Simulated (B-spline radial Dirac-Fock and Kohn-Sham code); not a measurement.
The computed values come from a radial atomic solver: relativistic Hartree-Fock (Dirac-Fock) wave functions, averaged over the configuration.

Question: This computed X-ray form factor belongs to an atom or ion in its tabulated ground configuration. Which?

| sin θ/λ (Å⁻¹) | f₀ |
| --- | --- |
| 0.1 | 56.685 |
| 0.2 | 55.757 |
| 0.45 | 51.101 |
| 0.5 | 49.851 |
| 0.9 | 38.177 |
| 1.1 | 32.448 |
| 2 | 17.318 |
| 2.5 | 14.281 |
| 5 | 6.208 |

Answer: Pa³⁴⁺, with 57 electrons in [Kr] 4d10 4f11. f₀ tends to the number of electrons as s goes to zero, which the first rows give only roughly, and the rate of fall reflects the nuclear charge, 91.

Question: This computed X-ray form factor belongs to an atom or ion in its tabulated ground configuration. Which?

| sin θ/λ (Å⁻¹) | f₀ |
| --- | --- |
| 0.25 | 1.842 |
| 0.35 | 1.615 |
| 0.5 | 1.361 |
| 0.8 | 0.869 |
| 0.9 | 0.733 |
| 1.2 | 0.434 |
| 2.5 | 0.060 |
| 3.5 | 0.019 |
| 5 | 0.005 |

Answer: Be⁺, with 3 electrons in [He] 2s1. f₀ tends to the number of electrons as s goes to zero, which the first rows give only roughly, and the rate of fall reflects the nuclear charge, 4.

Question: This computed X-ray form factor belongs to an atom or ion in its tabulated ground configuration. Which?

```tsv
sin θ/λ (Å⁻¹)	f₀
0.1	60.714
0.25	59.248
0.35	57.638
0.4	56.667
0.45	55.596
0.5	54.437
0.6	51.896
0.8	46.229
1	40.334
```

Answer: Fm³⁹⁺, with 61 electrons in [Kr] 4d10 4f14 5s1. f₀ tends to the number of electrons as s goes to zero, which the first rows give only roughly, and the rate of fall reflects the nuclear charge, 100.
